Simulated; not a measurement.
Molecular dynamics of CH5NO2Si2

Input file:

```yaml
crystal:
  periodic: [false, false, false]
  atoms:
    - { symbol: "N", position_ang: [1.022114, -1.985796, 1.266486] }
    - { symbol: C, position_ang: [0.424528, -1.027908, 0.569642] }
    - { symbol: O, position_ang: [-0.87607, -0.48382, 0.875438] }
    - { symbol: Si, position_ang: [-1.041486, 0.719256, -0.456741] }
    - { symbol: O, position_ang: [-1.354274, 2.285709, 0.174636] }
    - { symbol: Si, position_ang: [0.997948, -0.093632, -0.994781] }
    - { symbol: H, position_ang: [0.321354, -2.225978, 2.064066] }
    - { symbol: H, position_ang: [-2.234566, 0.441497, -1.254212] }
    - { symbol: H, position_ang: [-0.53453, 2.482946, 0.773257] }
    - { symbol: H, position_ang: [2.175773, 0.748451, -0.809622] }
    - { symbol: H, position_ang: [1.164608, -0.917824, -2.18757] }
basis:
  gaussian: { orbitals: STO-3G }
hamiltonian:
  xc: pbe
  dispersion: d4
md:
  timestep: 0.5
  n_steps: 400
  ensemble: nvt_nose_hoover
  temperature: 500.0
  initial_velocities: maxwell_boltzmann
  seed: 124634
  nose_hoover: { tau: 20.0, chain_length: 1 }
```

Command:

```bash
$ dft run input.yaml --threads 1 --pin off --max-ram 2048MiB --backend cpu --events-out ev --progress --plain --runs-dir out
```

It starts from a relaxed structure.

Output, in part (step lines, the closing report, with atoms numbered from 0):

```
md step     0: t =     0.00 fs  T =   500.0 K  F+E_penalty+E_count = -22170.20410059 eV  E_kin = 0.581670 eV  conserved = -22169.62243060 eV  (26 SCF iters)
[... lines left out ...]
Total energy: -22169.77257236 eV, -814.7241148225 hartree
Atom 0 at     1.039760    -1.936038     1.379355 Å, force     0.959768     0.836079    -1.906812 eV/Å
Atom 1 at     0.460690    -1.029589     0.579507 Å, force    -0.294155    -0.567846     0.195662 eV/Å
Atom 2 at    -0.898381    -0.583032     0.790383 Å, force    -0.588009     0.754877    -0.436640 eV/Å
Atom 3 at    -1.056090     0.761420    -0.492785 Å, force     1.851469    -0.774772     1.954515 eV/Å
Atom 4 at    -1.286743     2.304775     0.234205 Å, force    -0.660859     0.334352    -1.119425 eV/Å
Atom 5 at     0.983402    -0.107828    -1.012842 Å, force    -0.822677     0.127518     0.897282 eV/Å
Atom 6 at     0.296477    -2.227196     2.063341 Å, force    -1.097757    -0.159417     1.095592 eV/Å
Atom 7 at    -2.078669     0.577841    -1.466349 Å, force    -0.933553    -0.041354    -0.542728 eV/Å
Atom 8 at    -1.138687     2.289145     1.240385 Å, force     0.463175    -0.680323     0.435567 eV/Å
Atom 9 at     2.190651     0.601749    -0.816585 Å, force     1.009489     0.696895    -0.052076 eV/Å
Atom 10 at     1.041228    -0.891010    -2.208834 Å, force     0.113109    -0.526008    -0.520936 eV/Å
Dipole moment:    -0.313482     0.447778    -0.246154 e Å
```

The steps, from the saved trajectory:

```json
{"time (fs)": "0", "T (K)": "500", "potential energy less start (eV)": "0.000", "conserved less start (meV/atom)": "0.00"}
{"time (fs)": "6.5", "T (K)": "268", "potential energy less start (eV)": "0.280", "conserved less start (meV/atom)": "0.17"}
{"time (fs)": "13", "T (K)": "302", "potential energy less start (eV)": "0.271", "conserved less start (meV/atom)": "0.09"}
{"time (fs)": "19.5", "T (K)": "332", "potential energy less start (eV)": "0.307", "conserved less start (meV/atom)": "0.11"}
{"time (fs)": "26", "T (K)": "400", "potential energy less start (eV)": "0.340", "conserved less start (meV/atom)": "0.14"}
{"time (fs)": "32.5", "T (K)": "377", "potential energy less start (eV)": "0.519", "conserved less start (meV/atom)": "0.19"}
{"time (fs)": "39", "T (K)": "687", "potential energy less start (eV)": "0.370", "conserved less start (meV/atom)": "0.34"}
{"time (fs)": "45.5", "T (K)": "941", "potential energy less start (eV)": "0.411", "conserved less start (meV/atom)": "0.14"}
{"time (fs)": "52", "T (K)": "868", "potential energy less start (eV)": "0.711", "conserved less start (meV/atom)": "0.32"}
{"time (fs)": "58.5", "T (K)": "941", "potential energy less start (eV)": "0.742", "conserved less start (meV/atom)": "0.55"}
{"time (fs)": "65", "T (K)": "744", "potential energy less start (eV)": "0.944", "conserved less start (meV/atom)": "0.31"}
{"time (fs)": "71.5", "T (K)": "682", "potential energy less start (eV)": "0.933", "conserved less start (meV/atom)": "0.32"}
{"time (fs)": "78", "T (K)": "551", "potential energy less start (eV)": "1.000", "conserved less start (meV/atom)": "0.35"}
{"time (fs)": "84.5", "T (K)": "634", "potential energy less start (eV)": "0.797", "conserved less start (meV/atom)": "0.23"}
{"time (fs)": "91", "T (K)": "417", "potential energy less start (eV)": "0.961", "conserved less start (meV/atom)": "0.33"}
{"time (fs)": "97.5", "T (K)": "668", "potential energy less start (eV)": "0.590", "conserved less start (meV/atom)": "0.10"}
{"time (fs)": "104", "T (K)": "422", "potential energy less start (eV)": "0.785", "conserved less start (meV/atom)": "0.35"}
{"time (fs)": "110.5", "T (K)": "454", "potential energy less start (eV)": "0.686", "conserved less start (meV/atom)": "0.28"}
{"time (fs)": "117", "T (K)": "512", "potential energy less start (eV)": "0.558", "conserved less start (meV/atom)": "0.18"}
{"time (fs)": "123.5", "T (K)": "468", "potential energy less start (eV)": "0.559", "conserved less start (meV/atom)": "0.30"}
{"time (fs)": "130", "T (K)": "285", "potential energy less start (eV)": "0.742", "conserved less start (meV/atom)": "0.28"}
{"time (fs)": "136.5", "T (K)": "463", "potential energy less start (eV)": "0.541", "conserved less start (meV/atom)": "0.22"}
{"time (fs)": "143", "T (K)": "509", "potential energy less start (eV)": "0.512", "conserved less start (meV/atom)": "0.27"}
{"time (fs)": "149.5", "T (K)": "461", "potential energy less start (eV)": "0.593", "conserved less start (meV/atom)": "0.25"}
{"time (fs)": "156", "T (K)": "540", "potential energy less start (eV)": "0.539", "conserved less start (meV/atom)": "0.36"}
{"time (fs)": "162.5", "T (K)": "637", "potential energy less start (eV)": "0.448", "conserved less start (meV/atom)": "0.17"}
{"time (fs)": "169", "T (K)": "599", "potential energy less start (eV)": "0.489", "conserved less start (meV/atom)": "0.24"}
{"time (fs)": "175.5", "T (K)": "549", "potential energy less start (eV)": "0.524", "conserved less start (meV/atom)": "0.38"}
{"time (fs)": "182", "T (K)": "687", "potential energy less start (eV)": "0.299", "conserved less start (meV/atom)": "0.19"}
{"time (fs)": "188.5", "T (K)": "468", "potential energy less start (eV)": "0.463", "conserved less start (meV/atom)": "0.29"}
{"time (fs)": "195", "T (K)": "433", "potential energy less start (eV)": "0.431", "conserved less start (meV/atom)": "0.27"}
```

The run went to its last step. The conserved energy stayed within 0.8 meV per atom of its start (net change 0.22 meV per atom), so the integration is sound. A run of 0.2 ps of so small a system gives no equilibrium averages. Limits of this set-up: minimal basis.

The same pairs are bonded in the first frame and the last. Pairs count as bonded within 1.25 times the sum of covalent radii (0.12 Å more for H–H).

Last frame:

```xyz
11
Properties=species:S:1:pos:R:3
N 1.040 -1.936 1.379
C 0.461 -1.030 0.580
O -0.898 -0.583 0.790
Si -1.056 0.761 -0.493
O -1.287 2.305 0.234
Si 0.983 -0.108 -1.013
H 0.296 -2.227 2.063
H -2.079 0.578 -1.466
H -1.139 2.289 1.240
H 2.191 0.602 -0.817
H 1.041 -0.891 -2.209
```

The run took 19 min on 1 thread of Arm Neoverse V1, with other jobs on the host, peak memory 0.1 GiB.
